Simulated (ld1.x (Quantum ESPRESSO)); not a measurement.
## Cutoff test, Po (Z = 84), TM

ld1.x (Quantum ESPRESSO) 7.5 input, shortened:

```
&input
   title='Po', zed=84., rel=1, dft='PBE', iswitch=3,
   config='[Xe] 4f14 5d10 6s1.75 6p4.25 6d-2'
 /
 &inputp
   pseudotype=2, tm=.true., lloc=0,
   nlcc=.true., new_core_ps=.true., rcore=1.40
 /
3
6P  2  1   4.25   0.00  1.80  1.80  0.0
6D  3  2  -2.00   0.10  1.60  1.60  0.0
6S  1  0   1.75   0.00  1.90  1.90  0.0
 &test
   configts(1)='6s1.75 6p4.25'
 /
```

The pseudo-atom Hamiltonian at the reference potential is diagonalised in spherical Bessel functions j_l(qr) that vanish at 20 bohr, with q² up to the cutoff. All-electron valence levels (Ry): 6p -0.4253, 6s -1.2614.

Task: How do the lowest levels (Ry) of each channel move with the cutoff, and are there ghosts?

Result:

```csv
cutoff (Ry),p #1,p #2,d #1,s #1,f #1,Σ f·Δε (mRy)
8,-0.3632,0.0266,0.0244,-1.1994,0.1113,372.4
12,-0.3657,0.0265,0.0240,-1.2439,0.1113,284.0
21,-0.4003,0.0247,0.0209,-1.2503,0.1113,125.7
30,-0.4219,0.0236,0.0201,-1.2591,0.1113,18.2
45,-0.4243,0.0235,0.0200,-1.2609,0.1113,5.0
55,-0.4248,0.0235,0.0200,-1.2612,0.1113,2.2
80,-0.4251,0.0234,0.0200,-1.2614,0.1113,0.8
100,-0.4252,0.0234,0.0199,-1.2614,0.1113,0.3
400,-0.4253,0.0234,0.0197,-1.2614,0.1113,0.0
```

Result: no extra level below or beside the all-electron valence levels (p, d, s, f tested); 10 mRy is reached at 35 Ry and 1 mRy at 80 Ry.

Its largest configuration-test error is -425 meV.

Cost: the calculation behind this needed 1.7 s of wall time on one thread (processor not recorded).
